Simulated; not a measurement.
All-electron atom: Pu47+ in [Kr] 4d9.75 4f1 5f0.25 (fractional occupations, a model configuration). Calculated with a radial shooting solver on a logarithmic mesh with Libxc functionals: scalar-relativistic Kohn-Sham, r2SCAN, spin-polarised, spherical densities, finite nucleus; open shells are filled with parallel spins first (spin-orbit coupling, left out, can overturn this in heavy ions); meta-GGA in the generalised Kohn-Sham scheme; Fermi nuclear charge, rms radius 5.8948 fm.

Local quantities along the radius. ELF = 1/(1 + alpha^2) is the electron localisation function; alpha = (tau - tau_W)/tau_unif compares the Pauli kinetic energy density with that of the uniform gas (summed over spins); s = |grad rho|/(2 (3 pi^2)^(1/3) rho^(4/3)) is the reduced gradient; -r V(r) is the screened charge that the Kohn-Sham potential of spin up presents (atomic units). tau is taken from the large components.

r (bohr),ELF,alpha,s,-r V(r)
0.000534,1.000,0.01648,1.307,93.76
0.0006069,1.000,0.01711,1.215,93.71
0.0006898,1.000,0.01785,1.133,93.66
0.000784,1.000,0.01872,1.058,93.61
0.000891,1.000,0.01972,0.9911,93.54
0.001013,1.000,0.02090,0.9317,93.47
0.00116,1.000,0.02237,0.8761,93.38
0.001319,0.999,0.02404,0.8303,93.28
0.001499,0.999,0.02602,0.7906,93.18
0.001703,0.999,0.02842,0.7566,93.06
0.001936,0.999,0.03133,0.7279,92.92
0.0022,0.999,0.03492,0.7043,92.76
0.002501,0.998,0.03938,0.6855,92.58
0.002842,0.998,0.04500,0.6715,92.39
0.00323,0.997,0.05219,0.6621,92.16
0.003672,0.996,0.06151,0.6573,91.91
0.004207,0.994,0.07470,0.6571,91.61
0.004781,0.992,0.09153,0.6616,91.29
0.005434,0.987,0.1146,0.6704,90.94
0.006176,0.979,0.1467,0.6834,90.54
0.007019,0.964,0.1923,0.6998,90.11
0.007978,0.938,0.2578,0.7183,89.62
0.009067,0.889,0.3527,0.7361,89.08
0.01031,0.807,0.4885,0.7484,88.47
0.01171,0.686,0.6761,0.7476,87.77
0.01331,0.545,0.9142,0.7230,86.97
0.01513,0.422,1.169,0.6652,86.12
0.01733,0.348,1.369,0.5661,85.20
0.0197,0.339,1.397,0.4551,84.28
0.02239,0.388,1.256,0.3572,83.19
0.02545,0.485,1.029,0.2971,82.08
0.02892,0.600,0.8166,0.2809,80.89
0.03287,0.691,0.6681,0.3000,79.58
0.03736,0.739,0.5948,0.3419,78.15
0.04246,0.736,0.5985,0.3947,76.62
0.04826,0.678,0.6894,0.4450,74.99
0.05485,0.562,0.8833,0.4724,73.25
0.06284,0.423,1.168,0.4455,71.31
0.07142,0.358,1.341,0.3576,69.41
0.08118,0.394,1.241,0.2575,67.56
0.09226,0.516,0.9679,0.2144,65.77
0.1049,0.651,0.7317,0.2447,63.91
0.1192,0.727,0.6128,0.3274,62.02
0.1355,0.718,0.6261,0.4406,60.10
0.154,0.590,0.8328,0.5551,58.23
0.175,0.355,1.349,0.5887,56.34
0.1989,0.229,1.837,0.4285,54.76
0.226,0.317,1.469,0.2130,53.31
0.259,0.587,0.8393,0.1887,52.12
0.2943,0.754,0.5719,0.3065,50.99
0.3345,0.795,0.5085,0.4878,49.94
0.3802,0.753,0.5722,0.7369,49.20
0.4321,0.611,0.7973,1.103,48.51
0.4911,0.337,1.403,1.673,47.78
0.5582,0.090,3.184,2.543,47.56
0.6344,0.015,8.086,3.680,47.49
0.721,0.004,16.34,4.847,47.38
0.8195,0.002,25.61,6.477,47.29
0.9388,0.000,44.83,10.45,47.21
1.067,0.000,96.82,19.02,47.13
1.213,0.000,272.7,39.09,47.07
1.378,0.000,1022,91.27,47.03

On this mesh the ELF has minima near r = 0.020, 0.071, 0.20 bohr, which separate the shells, and maxima near 0.037 (0.74), 0.12 (0.73), 0.33 (0.79).

Timing: the run behind this needed 0.26 s of wall time on one thread (processor not recorded).
